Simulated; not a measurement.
input.yaml

```yaml
crystal:
  periodic: [false, false, false]
  atoms:
    - { symbol: Hf, position_ang: [0.0, 0.0, 0.0] }
    - { symbol: Cl, position_ang: [0.0, 0.0, 2.87] }
    - { symbol: Cl, position_ang: [2.3764, 0.0, -0.8392] }
    - { symbol: Cl, position_ang: [-1.1869, 2.0563, -0.8392] }
    - { symbol: "N", position_ang: [-1.0409, -1.8034, -0.7359] }
    - { symbol: H, position_ang: [-1.5759, -2.4197, -0.0595] }
    - { symbol: H, position_ang: [-1.0055, -2.0526, -1.7656] }
    - { symbol: "N", position_ang: [1.3164, 1.9852, 0.7915] }
    - { symbol: H, position_ang: [2.1729, 1.8447, 1.3999] }
    - { symbol: H, position_ang: [1.0157, 2.964, 0.5173] }
    - { symbol: H, position_ang: [0.8964, 1.3518, 2.0511] }
basis:
  gaussian: { orbitals: def2-SVP }
hamiltonian:
  xc: pbe
  dispersion: d4
relax:
  f_tol: 0.15
  max_steps: 25
  restrain:
    - { distance: [0, 7], at: 3.41, k: 30.0 }
    - { distance: [10, 1], at: 2.57, k: 30.0 }
    - { distance: [0, 1], at: 2.52, k: 30.0 }
    - { distance: [10, 7], at: 1.06, k: 30.0 }
```

Command:

```bash
$ dft run input.yaml --threads 4 --pin off --max-ram 5120MiB --backend cpu --events-out ev --progress --plain --runs-dir out
```

Hardware: 4 threads of Arm Neoverse V2, on a shared host.

Task: Roughly how long does this run take, and how much memory?

Result: 22 s, with a peak of 0.22 GiB, for 9 ionic steps.
